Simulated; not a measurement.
HCl4Si2, charge +1, singlet, at a GFN2-xTB geometry (a state made from the parent by changing its charge). Base run: CAM-B3LYP/6-31G*.

Here is a job for the program.
Input:
```yaml
crystal:
  periodic: [false, false, false]
  atoms:
    - {symbol: Cl, position_ang: [2.91864049, -1.07438102, -0.35666217]}
    - {symbol: Si, position_ang: [1.63398962, 0.38433247, -0.41856512]}
    - {symbol: Si, position_ang: [-0.72661439, 0.20053712, 0.10363308]}
    - {symbol: Cl, position_ang: [-0.83600653, -0.38331981, 2.01377507]}
    - {symbol: Cl, position_ang: [-1.48067734, -1.15103895, -1.16368360]}
    - {symbol: Cl, position_ang: [-1.47930803, 2.02886454, -0.18581842]}
    - {symbol: H, position_ang: [2.21172068, 1.66970491, -0.82033669]}
basis:
  gaussian:
    orbitals: 6-31G*
hamiltonian:
  xc: cam_b3lyp
total_charge: 1
```

The base run was repeated with changes; each row names its change, and settings that it needs were set with it.

| change | ΔE vs base (eV) | <S^2> |
|---|---|---|
| base | 0.00 | 0.000 |
| charge = 2; multiplicity = 4 | 19.64 | 3.766 |
| charge = 0; multiplicity = 2; reference = restricted open-shell | -7.28 | 0.750 |
| charge = 1; multiplicity = 5 | ? | ? |
| charge = 3; multiplicity = 1 | 37.45 | 0.000 |
| reference = unrestricted | 0.00 | 0.000 |
| charge = 1; multiplicity = 3 | 3.15 | 2.006 |
| charge = 0; multiplicity = 2 | -7.31 | 0.756 |
| charge = 2; multiplicity = 2 | ? | ? |

**Question.** Complete the blanks.

**Answer.** 
- charge = 1; multiplicity = 5, ΔE vs base (eV): 9.84
- charge = 1; multiplicity = 5, <S^2>: 6.013
- charge = 2; multiplicity = 2, ΔE vs base (eV): 15.86
- charge = 2; multiplicity = 2, <S^2>: 0.761

All states are at the same geometry, so the differences are vertical. Another spin state of an ion may lie lower. Anions depend strongly on diffuse functions, and one that lies above the neutral species isn't bound at this level. A row whose <S^2> is well above S(S+1) is a mixture of spin states.
